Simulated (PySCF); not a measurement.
C₃H₈As (SMILES [CH2][As](C)C), doublet, at a GFN2-xTB geometry. Base run: DF-PBE0/aug-cc-pVDZ (PySCF).

Here is a job for PySCF.
```python
from pyscf import gto, scf, dft
import numpy

mol = gto.M(
    atom='''
C    -0.230068    1.673059   -0.472765
As   -0.031697    0.036967    0.424302
C     1.645491   -0.592784   -0.417587
C    -1.328406   -1.053178   -0.599639
H     0.572115    2.397001   -0.430752
H    -1.212096    2.120785   -0.539976
H     1.863803   -1.611298   -0.102174
H     2.473097    0.047124   -0.117457
H     1.549924   -0.564703   -1.501269
H    -2.339919   -0.697987   -0.412095
H    -1.117352   -0.977628   -1.664551
H    -1.265668   -2.095776   -0.293750
''',
    basis='aug-cc-pvdz',
    charge=0,
    spin=1,
    verbose=4,
)
print('smallest overlap eigenvalue', numpy.linalg.eigvalsh(mol.intor('int1e_ovlp'))[0])

mf = dft.UKS(mol)
mf.xc = 'pbe0'
mf = mf.density_fit(auxbasis='def2-universal-jkfit')
mf.kernel()
mf.analyze()
```

Each row names what was changed in the base input (with any setting that the change needs). The `remove_linear_dep_` rows call `scf.addons.remove_linear_dep_` with both `threshold` and `lindep` set to the value shown.

```tsv
change	ΔE vs base (µEh)	basis functions	orbitals kept	dipole (D)	SCF cycles	outcome
base	0.0	177	177	0.79	12	converged
remove_linear_dep_ threshold = 1e-6	0.0	177	177	0.79	12	converged
remove_linear_dep_ threshold = 1e-2	-	177	-	-	50	not converged
remove_linear_dep_ threshold = 1e-4	0.0	177	177	0.79	12	converged
cart = on	-2262	186	186	0.79	12	converged
remove_linear_dep_ threshold = 1e-5	0.0	177	177	0.79	12	converged
remove_linear_dep_ threshold = 1e-8	0.0	177	177	0.79	12	converged
remove_linear_dep_ threshold = 1e-3	-	177	-	-	50	not converged
```

Open shells are given as the SCF converged; they aren't shown to be the lowest states, and a large step between rows can be another state.
